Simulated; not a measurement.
The numbers below are computed, except where a source is named.
Dipole-allowed excitations along the series with 80 electrons in [Hg]. Code: a radial shooting solver on a logarithmic mesh with Libxc functionals. Model: scalar-relativistic Kohn-Sham, PBE, spin-polarised, spherical densities, finite nucleus; Fermi nuclear charge, rms radius of each element as measured or else 0.836 A^(1/3) + 0.57 fm. Time-dependent linear response with the Hartree and adiabatic LDA kernel, continuum included through the Sternheimer equations, no spin-orbit coupling, so fine structure and intercombination lines are absent. Lines are the poles of the dipole polarisability below minus the highest occupied eigenvalue, found on a grid refined at the orbital gaps; the lowest seven at most are given, and weak or close lines can be missed. The first line takes the name of the lowest orbital gap if no other gap lies below it; otherwise a line is named after a gap within 0.6 % of it, if that gap stands alone.

| species | -e(HOMO) (eV) | lowest orbital gap (eV) | first line (eV) | f | strongest line (eV) | its f | static alpha (bohr^3) |
|---|---|---|---|---|---|---|---|
| Es19+ | 394.48 | 6s-6p 56.493 | 60.918 (6s-6p) | 2.01 | 174.54 (unassigned) | 7.04 | 0.7387 |
| Fm20+ | 425.71 | 6s-6p 60.347 | 64.899 (6s-6p) | 2.03 | 182.14 (unassigned) | 8.71 | 0.6658 |
| Md21+ | 458.03 | 6s-6p 64.387 | 69.063 (6s-6p) | 2.04 | 189.37 (unassigned) | 9.51 | 0.6017 |

Run times: 3 timed runs behind this took 21 to 27 s of wall time each, on one thread (processor not recorded).
